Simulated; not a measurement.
Neutral nobelium inside a hard spherical wall (all orbitals vanish at R), configuration held at [Rn] 5f14 7s2 and not refilled when levels cross. All-electron calculation, scalar-relativistic Kohn-Sham, r2SCAN, spin-polarised, spherical densities, finite nucleus; meta-GGA in the generalised Kohn-Sham scheme; Fermi nuclear charge, rms radius 5.9 fm (estimated from 0.836 A^(1/3) + 0.57 fm). Program: a radial shooting solver on a logarithmic mesh with Libxc functionals. Eigenvalues in eV for spin up, with the zero of energy where the potential of the charges vanishes at infinity; a dash marks a level that is unbound or too diffuse for the functional's potential to be trusted. A positive occupied level is held by the wall or, in an anion where self-interaction has pushed it up, behind a barrier. The pressure on the wall is -dE/dV.

| R (bohr) | E (hartree) | kinetic (hartree) | e(6s) | e(6p) | e(5f) | e(7s) | e(7p, empty) | e(6d, empty) | pressure (GPa) |
|---|---|---|---|---|---|---|---|---|---|
| free | -36546.0950 | 45166.662 | -65.158 | -26.581 | -6.046 | -4.212 | -0.511 | - | 0 |
| 12 | -36546.0949 | 45166.664 | -65.142 | -26.565 | -6.029 | -4.200 | -0.437 | 0.056 | 0.00283 |
| 6 | -36546.0155 | 45167.144 | -63.327 | -24.805 | -4.245 | -2.193 | 4.110 | 2.291 | 5.17 |
| 4 | -36545.3888 | 45170.001 | -58.450 | -20.319 | 0.728 | 7.768 | 21.835 | 9.239 | 132 |
| 3.5 | -36544.7059 | 45173.085 | -55.044 | -17.106 | 4.407 | 16.575 | 35.670 | 14.441 | 387 |
| 3 | -36543.0625 | 45180.360 | -48.795 | -10.726 | 11.444 | 34.689 | 61.823 | 24.483 | 1330 |
| 2.5 | -36538.5318 | 45199.311 | -36.164 | 3.775 | 25.955 | 75.755 | 116.14 | 46.346 | 5590 |
| 2 | -36523.8102 | 45255.815 | -5.561 | 42.796 | 58.573 | 180.20 | 244.10 | 102.13 | 30600 |

Run times: 8 timed runs behind this needed 0.28 to 0.35 s of wall time each (median 0.29 s), on one thread (processor not recorded).
